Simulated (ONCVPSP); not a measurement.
# Plane-wave convergence, ONCV potential for Er (Z = 68)

erbium (Er), optimised norm-conserving Vanderbilt (ONCV), made with ONCVPSP 4.0.1 (LDA (Perdew-Wang 92), scalar-relativistic). Core [Kr] 4d10, reference 4f12 5s2 5p6 6s2. Waves: 5s+6s: rc 1.95 bohr, ncon 4, nbas 8, qcut 3.3 1/bohr, 2 projectors; 5p: rc 2.50 bohr, ncon 4, nbas 8, qcut 5.8 1/bohr, 3 projectors, debl 3.7 Ha; d scattering state at 0.03 Ha: rc 2.60 bohr, ncon 3, nbas 7, qcut 4.1 1/bohr, 1 projector; 4f: rc 0.70 bohr, ncon 4, nbas 9, qcut 23.1 1/bohr, 2 projectors, debl 2 Ha. Local part: polynomial inside 0.65 bohr (lpopt 5, dvloc0 6 Ha). Core correction: Teter function, fcfact 4.5, rcfact 1.05.

In the d channel the program set the typed energies aside and used 0.050 Ha.

Problem. For each optimised wave give the share of its norm inside rc, the residual kinetic energy above qcut (Ha) and the cutoffs (Ha) for errors of 10, 1, 0.1 and 0.01 mHa per electron.

Solution.

```
         wave  norm inside rc  residual KE  10 mHa  1 mHa  0.1 mHa     0.01 mHa
           5s           0.936      2.6e-03     3.4   23.1     45.8         61.3
           6s           0.046      1.5e-03     2.6    7.0     29.4         55.9
           5p           0.950      5.4e-09     6.6    8.8     10.8         12.6
p projector 2           0.168      8.4e-06     6.6    8.3     11.2         16.9
p projector 3           0.117      6.5e-05    10.0   13.6     16.4         48.1
d projector 1           0.076      2.6e-05     3.6    5.8      7.4         13.0
           4f           0.506      1.7e-04   202.1  232.6    731.0  not reached
f projector 2           0.070      7.5e-06   179.6  215.4    242.3        264.5
```

The occupied waves need 233 Ha and 731 Ha for 1 and 0.1 mHa. Note: ghosts flagged at negative energy: s at -473.9 eV, p at -31.7 eV (a further GHOST(-) flag falls on a real empty level of the atom); GHOST(+) flagged for d at 4.6 eV, s at 112.2 eV. A true bound ghost makes a file unfit for plane-wave use. Tests left out (the all-electron energies of this program are off by 10 to 40 meV for near-neutral 4f atoms).

Run time: the ONCVPSP run behind this took 8.1 s of wall time on one thread (processor not recorded).
